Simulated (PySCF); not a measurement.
Isomers of C6H5FO, mass 112.032 u with the commonest isotopes. Level of theory: PBE0/pcSseg-1 in PySCF (dipole) on a GFN2-xTB geometry, gas phase. One conformer each, none proved a minimum here; rigid rotors.

Question: Order these by radius of gyration √(Σ m r²/M), smallest first.
A. `[OH:1][c:2]1[cH:3][cH:4][cH:5][cH:6][c:7]1[F:8]` with H–O1–C2–C3 180°
B. `[OH:1][c:2]1[cH:3][cH:4][c:5]([F:6])[cH:7][cH:8]1` with H–O1–C2–C3 0°
C. `[CH:1]#[C:2]/[CH:3]=[C:4](/[F:5])[O:6][CH:7]=[CH2:8]` with C3–C4–O6–C7 180°, C4–O6–C7–C8 180°
D. `[OH:1][c:2]1[cH:3][cH:4][cH:5][c:6]([F:7])[cH:8]1` with H–O1–C2–C3 180°

Answer: A (1.832 Å), D (1.922 Å), B (1.968 Å), C (2.175 Å).

Question: Order these by rotational constant C, largest first.
A. `[OH:1][c:2]1[cH:3][cH:4][c:5]([F:6])[cH:7][cH:8]1` with H–O1–C2–C3 0°
B. `[CH:1]#[C:2]/[CH:3]=[C:4](/[F:5])[O:6][CH:7]=[CH2:8]` with C3–C4–O6–C7 180°, C4–O6–C7–C8 180°
C. `[OH:1][c:2]1[cH:3][cH:4][cH:5][cH:6][c:7]1[F:8]` with H–O1–C2–C3 180°
D. `[OH:1][c:2]1[cH:3][cH:4][cH:5][c:6]([F:7])[cH:8]1` with H–O1–C2–C3 180°

Answer: C (1344 MHz), D (1221 MHz), A (1165 MHz), B (953.9 MHz).

Question: Order these by dipole moment, largest first.
A. `[OH:1][c:2]1[cH:3][cH:4][cH:5][cH:6][c:7]1[F:8]` with H–O1–C2–C3 180°
B. `[OH:1][c:2]1[cH:3][cH:4][cH:5][c:6]([F:7])[cH:8]1` with H–O1–C2–C3 180°
C. `[OH:1][c:2]1[cH:3][cH:4][c:5]([F:6])[cH:7][cH:8]1` with H–O1–C2–C3 0°
D. `[CH:1]#[C:2]/[CH:3]=[C:4](/[F:5])[O:6][CH:7]=[CH2:8]` with C3–C4–O6–C7 180°, C4–O6–C7–C8 180°

Answer: C (2.12 D), D (1.42 D), B (0.90 D), A (0.73 D).

| SMILES | point group | Ia (u·Å²) | Ib (u·Å²) | Ic (u·Å²) | κ | μa (D) | μb (D) | μc (D) |
| --- | --- | --- | --- | --- | --- | --- | --- | --- |
| C#C/C=C(/F)OC=C | Cs | 151.39 | 378.42 | 529.81 | -0.68 | 1.42 | 0.04 | 0.00 |
| Oc1ccc(F)cc1 | Cs | 88.93 | 344.88 | 433.80 | -0.87 | 1.63 | 1.36 | 0.00 |
| Oc1ccccc1F | Cs | 151.12 | 224.92 | 376.04 | -0.10 | 0.60 | 0.42 | 0.00 |
| Oc1cccc(F)c1 | Cs | 133.85 | 279.96 | 413.81 | -0.54 | 0.76 | 0.48 | 0.00 |

Run times: 4 timed runs behind this (PBE0/pcSseg-1 NMR shielding; inputs of 13 atoms) took 15 to 28 s of wall time each, on one thread of Arm Neoverse V1 (where recorded). Some hosts were shared, so the times are rough.
